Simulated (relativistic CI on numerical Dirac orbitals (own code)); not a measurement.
## One change at a time: Bh LI

Base calculation: Dirac-Coulomb-Breit CI, KLI orbitals optimised for each configuration, QED by a radiative potential, unscaled Slater integrals.

CI space (outside the closed core [Ar] 3d10): 4s2 4p6 4d10 4f11, 4s2 4p6 4d9 4f12, 4s2 4p6 4d10 4f10 5s, 4s2 4p6 4d8 4f13, 4s2 4p6 4d10 4f9 5s2, 4s2 4p5 4d10 4f12, 4s2 4p6 4d10 4f10 5p, 4s2 4p6 4d10 4f10 5d, 4s2 4p4 4d10 4f13, 4s 4p6 4d10 4f12, 4s2 4p5 4d9 4f13, 4p6 4d10 4f13, 4s 4p6 4d9 4f13, 4s 4p5 4d10 4f13, 4s 4p6 4d10 4f11 5s, 4p6 4d10 4f12 5s. Levels of other configurations are missing.

Variants: (1) valence Slater integrals scaled by 0.9; (2) only the first configuration. Shifts of the energy above 4s2 4p6 4d10 4f11 4I°_15/2, in cm⁻¹, for the lowest level and the first level of each name with at least 55 % of one term (blank where a level changes its place among those of its configuration and J or its character, or is not in the variant):

```tsv
Level	Base	Δ(1)	Δ(2)
4s2 4p6 4d10 4f11 4I°_15/2	0	0	0
4s2 4p6 4d10 4f11 2D°_5/2	130867	-11505	+6465
4s2 4p6 4d10 4f11 4I°_13/2	227397	+1403	-133
4s2 4p6 4d10 4f11 4F°_7/2	285730	-3954	+2881
4s2 4p6 4d10 4f11 4G°_9/2	314214	-6535	+3011
4s2 4p6 4d10 4f11 2P°_1/2	334286	-8216	+7024
4s2 4p6 4d10 4f11 2I°_13/2	341418	-10012	+1833
4s2 4p6 4d10 4f11 2L°_17/2	357537	-12525	-906
4s2 4p6 4d10 4f11 4D°_7/2	364464	-10876	+4535
4s2 4p6 4d10 4f11 2G°_7/2	454996	-20247	+5019
4s2 4p6 4d10 4f11 4I°_11/2	478928	+197	+774
4s2 4p6 4d10 4f11 2K°_13/2	551497	-7499	+966
4s2 4p6 4d10 4f11 2L°_15/2	584024	-10944	-617
4s2 4p6 4d10 4f11 4D°_1/2	600098	-10830	+5450
```

At this charge energies of transitions that change n are usually good to better than 1 %, and those within a shell (Δn = 0) to a few per cent.

Ionisation energy from the two ground configurations alone: base 2790.77 eV.

LS names give the leading component of a level, which can be under half, so a name can repeat, a term be missing and a line seem to break the LS rules.

Timing: 3 timed runs behind this took 0.12 to 3.5 s of wall time each, on one thread (processor not recorded).
